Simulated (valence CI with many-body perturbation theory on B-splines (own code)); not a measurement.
## E1 line list for Lr XXII

Method: relativistic CI+MBPT: four valence electrons over a frozen Dirac-Fock core [Xe] 4f14 5d10, a basis of 7 s, 7 p, 7 d, 7 f, 4 g, 2 h functions for each j, with the one-electron correlation potential Σ1, the two-electron term Σ2, the three-electron term Σ3, Breit, model QED; selected CI, second order for the rest, scaled by the run's own slope (own B-spline code, finite nucleus).

No measured spectrum was set against this ion. As an estimate, terms of the open shell hold to a few per cent of their energy, and close levels can change places; configurations with another count of f electrons can be misplaced by thousands of cm⁻¹.

Lines 101 to 150 of 559 in falling wavelength, among levels below 47.483 eV, chosen from the strongest by gf and those to the six lowest levels. Wavelengths and rates use the calculated energies, so an error of 2000 cm⁻¹ moves a line at 727.6 Å by 1.5 % and its rate by three times that or more. Electric multipoles are in the length gauge, E1 and E2 with the static RPA response of the core. Weak lines are less certain than strong ones. Lines between different terms over intervals too small for the method are left out, as are lines whose strength nearly cancels. Where a level lies close to another of its J and parity, the split of strength between their lines is uncertain. The highest levels of a list are the least certain.

Levels are named by their leading jj configuration (3d3/2^4 stands for four electrons in 3d with j = 3/2), which in mixed levels can hold well under half, so a name can repeat and another be missing. Letters in brackets count levels of one name in rising energy.

```
λ vac (Å)                           Upper                       Lower   A (s⁻¹)  S (a.u.)
    727.6      (5f5/2^2 5f7/2 6s) J=1 [b]          (5f5/2^2 6s^2) J=0  4.53e+05  2.58e-04
    725.4         (5f5/2^3 5f7/2) J=5 [b]  (5f5/2^2 5f7/2 6s) J=6 [c]  3.35e+06  6.95e-03
    723.1      (5f5/2 5f7/2^2 6s) J=7 [c]          (5f7/2^2 6s^2) J=6  1.23e+06  3.45e-03
    722.4      (5f5/2^2 5f7/2 6s) J=3 [c]      (5f5/2 5f7/2 6s^2) J=4  2.01e+05  2.62e-04
    720.1      (5f5/2^2 6s 6p1/2) J=2 [b]      (5f5/2 6s^2 6p1/2) J=3  1.49e+06  1.38e-03
    719.9       (5f5/2^2 5f7/2^2) J=7 [b]  (5f5/2 5f7/2^2 6s) J=7 [c]  6.51e+05  1.80e-03
    717.9             (5f5/2^3 5f7/2) J=8      (5f5/2^2 5f7/2 6s) J=8  5.89e+05  1.83e-03
    717.2       (5f5/2^2 5f7/2^2) J=4 [a]  (5f5/2 5f7/2^2 6s) J=4 [a]  7.37e+05  1.21e-03
    713.6                (5f5/2^3 6s) J=3          (5f5/2^2 6s^2) J=2  5.30e+05  6.65e-04
    706.1       (5f5/2^2 5f7/2^2) J=6 [c]  (5f5/2 5f7/2^2 6s) J=7 [c]  5.03e+05  1.14e-03
    706.1      (5f5/2^2 5f7/2 6s) J=2 [c]      (5f5/2 5f7/2 6s^2) J=3  1.38e+06  1.20e-03
    705.8       (5f5/2^2 5f7/2^2) J=8 [c]  (5f5/2 5f7/2^2 6s) J=8 [c]  3.69e+06  1.09e-02
    705.1         (5f5/2^3 5f7/2) J=4 [c]  (5f5/2^2 5f7/2 6s) J=4 [d]  4.22e+06  6.57e-03
    702.2       (5f5/2^2 5f7/2^2) J=3 [f]  (5f5/2 5f7/2^2 6s) J=4 [f]  2.06e+06  2.46e-03
    700.5       (5f5/2^2 5f7/2^2) J=5 [f]  (5f5/2 5f7/2^2 6s) J=4 [e]  1.20e+06  2.23e-03
    694.3                   (5f5/2^4) J=2        (5f5/2^3 6s) J=2 [a]  4.03e+06  3.33e-03
    693.6       (5f5/2^2 5f7/2^2) J=6 [b]  (5f5/2 5f7/2^2 6s) J=5 [b]  1.73e+06  3.70e-03
    691.8       (5f5/2^2 5f7/2^2) J=5 [a]  (5f5/2^2 5f7/2 6s) J=4 [d]  5.89e+05  1.06e-03
    690.2  (5f5/2 5f7/2 6s 6p1/2) J=5 [d]      (5f7/2 6s^2 6p1/2) J=4  2.93e+06  5.23e-03
    689.4         (5f5/2^3 5f7/2) J=4 [b]  (5f5/2^2 5f7/2 6s) J=5 [c]  2.29e+06  3.33e-03
    688.5      (5f7/2^2 6s 6p1/2) J=4 [a]      (5f7/2 6s^2 6p1/2) J=3  1.38e+06  2.01e-03
    687.1      (5f5/2 5f7/2^2 6s) J=6 [d]          (5f7/2^2 6s^2) J=6  2.20e+06  4.58e-03
    686.5      (5f5/2^2 5f7/2 6s) J=1 [c]          (5f5/2^2 6s^2) J=0  7.86e+05  3.77e-04
    684.2       (5f5/2^2 5f7/2^2) J=2 [a]  (5f5/2^2 5f7/2 6s) J=2 [d]  1.75e+06  1.38e-03
    683.5       (5f5/2^2 5f7/2^2) J=5 [b]  (5f5/2 5f7/2^2 6s) J=5 [a]  7.70e+05  1.33e-03
    681.7      (5f5/2^2 5f7/2 6s) J=2 [a]          (5f5/2^2 6s^2) J=2  2.40e+05  1.88e-04
    681.1  (5f5/2 5f7/2 6s 6p1/2) J=2 [c]      (5f7/2 6s^2 6p1/2) J=3  2.38e+06  1.86e-03
    678.6         (5f5/2^3 5f7/2) J=4 [b]  (5f5/2^2 5f7/2 6s) J=3 [c]  2.14e+06  2.97e-03
    677.4      (5f5/2^2 5f7/2 6s) J=5 [c]      (5f5/2 5f7/2 6s^2) J=5  1.37e+06  2.31e-03
    676.7       (5f5/2^2 5f7/2^2) J=4 [c]  (5f5/2 5f7/2^2 6s) J=5 [c]  1.33e+06  1.83e-03
    676.3       (5f5/2^2 5f7/2^2) J=5 [d]  (5f5/2 5f7/2^2 6s) J=4 [d]  1.63e+06  2.73e-03
    676.1      (5f5/2^2 5f7/2 6s) J=3 [a]          (5f5/2^2 6s^2) J=2  5.46e+05  5.83e-04
    675.1       (5f5/2^2 5f7/2^2) J=4 [e]  (5f5/2 5f7/2^2 6s) J=4 [d]  1.47e+06  2.01e-03
    675.0                   (5f5/2^4) J=2            (5f5/2^3 6s) J=1  4.24e+06  3.22e-03
    673.0       (5f5/2^2 5f7/2^2) J=6 [c]  (5f5/2 5f7/2^2 6s) J=6 [c]  5.97e+05  1.17e-03
    672.9      (5f5/2^2 5f7/2 6s) J=6 [c]      (5f5/2 5f7/2 6s^2) J=5  1.41e+06  2.76e-03
    672.3         (5f5/2^3 5f7/2) J=4 [c]  (5f5/2^2 5f7/2 6s) J=3 [d]  2.05e+06  2.76e-03
    672.0             (5f5/2 5f7/2^3) J=3  (5f5/2 5f7/2^2 6s) J=3 [d]  1.25e+06  1.31e-03
    671.6             (5f5/2 5f7/2^3) J=1  (5f5/2 5f7/2^2 6s) J=1 [c]  2.51e+06  1.13e-03
    670.6       (5f5/2^2 5f7/2^2) J=4 [c]  (5f5/2 5f7/2^2 6s) J=3 [b]  8.94e+05  1.20e-03
    669.2       (5f5/2^2 5f7/2^2) J=5 [e]  (5f5/2 5f7/2^2 6s) J=4 [d]  2.32e+06  3.78e-03
    668.4       (5f5/2^2 5f7/2^2) J=6 [b]  (5f5/2 5f7/2^2 6s) J=6 [b]  1.59e+06  3.05e-03
    667.5       (5f5/2^2 5f7/2^2) J=5 [f]        (5f7/2^3 6s) J=5 [a]  1.22e+06  1.96e-03
    667.2         (5f5/2^3 5f7/2) J=3 [b]  (5f5/2^2 5f7/2 6s) J=3 [a]  1.34e+06  1.37e-03
    666.3       (5f5/2^2 5f7/2^2) J=5 [a]  (5f5/2^2 5f7/2 6s) J=5 [d]  8.60e+05  1.38e-03
    666.2       (5f5/2^2 5f7/2^2) J=8 [c]  (5f5/2 5f7/2^2 6s) J=8 [b]  1.33e+06  3.30e-03
    663.3       (5f5/2^2 5f7/2^2) J=3 [a]  (5f5/2^2 5f7/2 6s) J=3 [d]  1.42e+06  1.43e-03
    662.6             (5f5/2 5f7/2^3) J=5        (5f7/2^3 6s) J=5 [a]  6.45e+05  1.02e-03
    660.6       (5f5/2^2 5f7/2^2) J=6 [c]  (5f5/2 5f7/2^2 6s) J=5 [b]  2.76e+06  5.10e-03
    659.9      (5f5/2^2 5f7/2 6s) J=2 [d]      (5f5/2 5f7/2 6s^2) J=3  2.78e+05  1.97e-04
```

Run time: the run behind this needed 7.3 min of wall time on one thread of Intel Xeon at 2.3 GHz. The host was shared with other jobs, which can slow a run.
